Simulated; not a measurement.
Reactions of BFH4OSSi, SMILES `O[SiH2]SBF`.

Calculated with an electronic-structure code (gas phase, PBE0-D4/def2-TZVP geometries, no zero-point term in ΔE). CCSD(T)/CBS adds triple-zeta CCSD(T) − MP2 to the extrapolated MP2 energy (def2 sets, frozen cores). This one scheme is used for every species. For Ge outer-core shells are correlated without core-valence functions, which leaves a few kJ/mol of doubt a bond. Scalar relativity is left out up to krypton. Each species was taken in one conformer, which may not be the lowest.

Q: Order these by ΔE at CCSD(T)/CBS, lowest first. (An estimate is asked.)
A. `O[SiH2]SBF` + `C[NH][GeH3]` → `C[N]([GeH3])[SiH2]O` + `FBS`
B. `O[SiH2]SBF` + `CC(=O)O` → `CC(=O)OBF` + `O[SiH2]S`
C. `O[SiH2]SBF` + `COCF` → `FBOCF` + `CS[SiH2]O`
D. `O[SiH2]SBF` + `O[SiH]1C=C1` → `O[SiH2]O[SiH]1C=C1` + `FBS`
E. `O[SiH2]SBF` + `OCS` → `FBOCS` + `O[SiH2]S`
F. `O[SiH2]SBF` + SiH₄ → `O[SiH2][SiH3]` + `FBS`

A: C (-93.1 kJ/mol), E (-79.9 kJ/mol), D (-59.2 kJ/mol), B (-38.5 kJ/mol), A (-14.0 kJ/mol), F (+75.0 kJ/mol).

Largest T1 diagnostic: 0.015, for `CC(=O)OBF`.

Wall-clock times of runs on species here: PBE0-D4/def2-TZVP vibrational analysis (13 runs), 9 s to 5.4 min each. They ran on 2 to 4 threads of various AMD EPYC, Arm Neoverse and Intel Xeon processors (where recorded). Some shared hosts; development build.
